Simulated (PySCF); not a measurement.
One of the candidates below gave these computed data.

All candidates are C6H11N.

* UV, strongest line: among the 8 lowest singlet transitions: S6 at 7.36 eV (168 nm, f = 0.218) [TDDFT CAM-B3LYP/def2-SVPD]
* Rotational structure: rotational constants A, B, C: 4.566, 2.039, 1.843 GHz [GFN2-xTB]
* Triplet: lowest triplet excitation (Tamm–Dancoff): 4.46 eV [TDA CAM-B3LYP/def2-SVPD]
* Polarisability: 76.3 au [CAM-B3LYP/def2-SVPD]
* UV, first state: lowest singlet excitation: 6.00 eV (206 nm, f = 0.032) [TDDFT CAM-B3LYP/def2-SVPD]
* Dipole: 1.29 D [CAM-B3LYP/def2-SVPD]

Electronic properties: PySCF, gas phase, density fitting. Levels stand in brackets. The structure is a single GFN2-xTB conformer in the gas phase; no vibrational or solvent corrections.

Question: Which candidate is it?
A. `C1=CCCNCC1`
B. `N=C1CCCCC1`
C. `CCCCC1=NC1`
D. `C=CC[C@@H]1CCN1`
E. `C/C=C1/CCNC1`

Answer: D. It is `C=CC[C@@H]1CCN1`. Numbering: `[CH2:1]=[CH:2][CH2:3][C@@H:4]1[CH2:5][CH2:6][NH:7]1`. Its formula, C6H11N, gives 2 degrees of unsaturation: 1 ring and 1 π bond in the structure found. The optimised geometry has point group C1 and is an asymmetric top.

The others, at the same levels:
- `N=C1CCCCC1` fails: its computed lowest singlet excitation is 5.33 eV (233 nm, f = 0.002) (against 6.00 eV), strongest line among the 8 lowest singlet transitions is S3 at 7.83 eV (158 nm, f = 0.160) (against S6 at 7.36 eV) and rotational constant A is 4.205 GHz (against 4.566 GHz).
- `C/C=C1/CCNC1` fails: its computed lowest triplet excitation (Tamm–Dancoff) is 4.19 eV (against 4.46 eV), strongest line among the 8 lowest singlet transitions is S4 at 6.90 eV (180 nm, f = 0.316) (against S6 at 7.36 eV) and static isotropic polarisability is 78.6 au (against 76.3 au).
- `C1=CCCNCC1` fails: its computed lowest singlet excitation is 5.79 eV (214 nm, f = 0.051) (against 6.00 eV), lowest triplet excitation (Tamm–Dancoff) is 4.16 eV (against 4.46 eV) and rotational constant A is 3.401 GHz (against 4.566 GHz).
- `CCCCC1=NC1` fails: its computed lowest singlet excitation is 5.35 eV (232 nm, f = 0.000) (against 6.00 eV), rotational constant A is 5.431 GHz (against 4.566 GHz) and smallest rotational constant is 1.242 GHz (against 1.843 GHz).

Each candidate is one conformer, not necessarily the lowest. Dipoles, sizes and rotational constants follow the conformer. The torsions of the flexible species, by atom-mapped SMILES:
- `[CH2:1]=[CH:2][CH2:3][C@@H:4]1[CH2:5][CH2:6][NH:7]1`: C1–C2–C3–C4 102°, C2–C3–C4–C5 55°
- `[CH3:1][CH2:2][CH2:3][CH2:4][C:5]1=[N:6][CH2:7]1`: C1–C2–C3–C4 179°, C2–C3–C4–C5 -66°, C3–C4–C5–N6 142°

The conformers of `N=C1CCCCC1` and `C/C=C1/CCNC1` aren't listed.

Cost: 5 timed runs behind this (TDDFT CAM-B3LYP/def2-SVPD; inputs of 18 atoms) took 50 s to 1.9 min of wall time each (median 64 s), on one thread of Arm Neoverse V1 or Intel Xeon at 2.7 GHz (where recorded). Some hosts were shared with other jobs.
